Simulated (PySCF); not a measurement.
Fe(NO)2(CO)(AsH3), CH$_{3}$AsFeN$_{2}$O$_{3}$

Cartesian coordinates in Å; atom numbers follow the order of the lines, from 1:
```xyz
11

Fe    0.404    0.462    0.281
N     0.211    0.489    1.882
O     0.103    0.608    3.042
N     1.850    0.503   -0.432
O     2.905    0.643   -0.921
C    -0.453    1.948   -0.329
O    -0.875    2.965   -0.637
As   -0.728   -1.376   -0.514
H    -0.259   -2.784   -0.311
H    -1.044   -1.685   -1.940
H    -2.113   -1.774   -0.119
```

Method used: GIAO PBE/def2-SVP (def2-TZVP on Fe) magnetisability, rotational g tensor and spin-rotation constants, non-relativistic, gas phase (PySCF 2.14.0). Geometry: GFN2-xTB.

The calculation is non-relativistic, which matters for the atoms heavier than Zn.

Problem. Give the nuclear spin-rotation constants along the inertial axes (H = +C I·J) beside the isotropic shieldings.

Solution. Rotational constants 1.1414, 0.8104, 0.7490 GHz. A star marks the isotopologue with that one atom substituted, in its own axes.
```csv
atom,isotope,Caa (kHz),Cbb (kHz),Ccc (kHz),mean (kHz),σ (ppm)
N2,14N,0.290,0.101,0.179,0.190,-145.4
N4,14N,0.287,0.108,0.176,0.190,-145.5
As8,75As,1.098,1.032,0.853,0.995,1798.6
H9,1H,-0.037,-0.088,-0.026,-0.050,28.0
H10,1H,-0.063,-0.037,-0.058,-0.053,28.1
H11,1H,-0.060,-0.029,-0.067,-0.052,28.2
Fe1,57Fe*,1.200,0.744,0.753,0.899,-2980.7
O3,17O*,-0.590,-0.220,-0.362,-0.391,-125.4
C6,13C*,0.509,0.487,0.179,0.392,-21.6
O7,17O*,-0.481,-0.410,-0.174,-0.355,-80.1
```
For the geometry as given, no vibrational averaging.

The PySCF run behind this (11 atoms in its input) took 3.3 min on one thread of Arm Neoverse V1, with a peak memory of 1.1 GiB. The host was shared with other jobs.
